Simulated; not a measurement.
Isoelectronic series with 14 electrons, each ion in its NIST ground configuration. Calculated with a radial shooting solver on a logarithmic mesh with Libxc functionals: scalar-relativistic Kohn-Sham, PBE, spin-unpolarised, spherical densities, finite nucleus; Fermi nuclear charge, rms radius of each element as measured or else 0.836 A^(1/3) + 0.57 fm. Total energies (hartree) and orbital eigenvalues (hartree):

| ion | configuration | E (hartree) | 3p | 3s |
|---|---|---|---|---|
| Yb56+ | [Ne] 3s2 3p2 | -10648.0852 | -201.7796 | -214.8938 |
| Lu57+ | [Ne] 3s2 3p2 | -10988.3292 | -208.8523 | -222.6247 |
| Hf58+ | [Ne] 3s2 3p2 | -11335.0720 | -216.0566 | -230.5209 |
| Ta59+ | [Ne] 3s2 3p2 | -11688.3310 | -223.3931 | -238.5839 |
| W60+ | [Ne] 3s2 3p2 | -12048.1967 | -230.8627 | -246.8162 |
| Re61+ | [Ne] 3s2 3p2 | -12414.7724 | -238.4660 | -255.2205 |
| Os62+ | [Ne] 3s2 3p2 | -12788.1028 | -246.2038 | -263.7988 |
| Ir63+ | [Ne] 3s2 3p2 | -13168.3656 | -254.0768 | -272.5550 |
| Pt64+ | [Ne] 3s2 3p2 | -13555.5740 | -262.0859 | -281.4907 |
| Au65+ | [Ne] 3s2 3p2 | -13949.8768 | -270.2318 | -290.6095 |
| Hg66+ | [Ne] 3s2 3p2 | -14351.3390 | -278.5154 | -299.9140 |
| Tl67+ | [Ne] 3s2 3p2 | -14760.1136 | -286.9374 | -309.4079 |
| Pb68+ | [Ne] 3s2 3p2 | -15176.2678 | -295.4987 | -319.0939 |
| Bi69+ | [Ne] 3s2 3p2 | -15599.9472 | -304.2002 | -328.9758 |
| Po70+ | [Ne] 3s2 3p2 | -16031.2199 | -313.0427 | -339.0564 |
| At71+ | [Ne] 3s2 3p2 | -16470.3937 | -322.0271 | -349.3426 |
| Rn72+ | [Ne] 3s2 3p2 | -16917.0451 | -331.1546 | -359.8284 |
| Fr73+ | [Ne] 3s2 3p2 | -17372.0668 | -340.4256 | -370.5313 |
| Ra74+ | [Ne] 3s2 3p2 | -17835.1990 | -349.8414 | -381.4485 |
| Ac75+ | [Ne] 3s2 3p2 | -18306.8988 | -359.4027 | -392.5900 |
| Th76+ | [Ne] 3s2 3p2 | -18786.5125 | -369.1110 | -403.9456 |
| Pa77+ | [Ne] 3s2 3p2 | -19275.4872 | -378.9664 | -415.5439 |
| U78+ | [Ne] 3s2 3p2 | -19772.2789 | -388.9712 | -427.3581 |

Timing: 23 timed runs behind this took 0.04 to 0.05 s of wall time each (median 0.04 s), on one thread (processor not recorded).
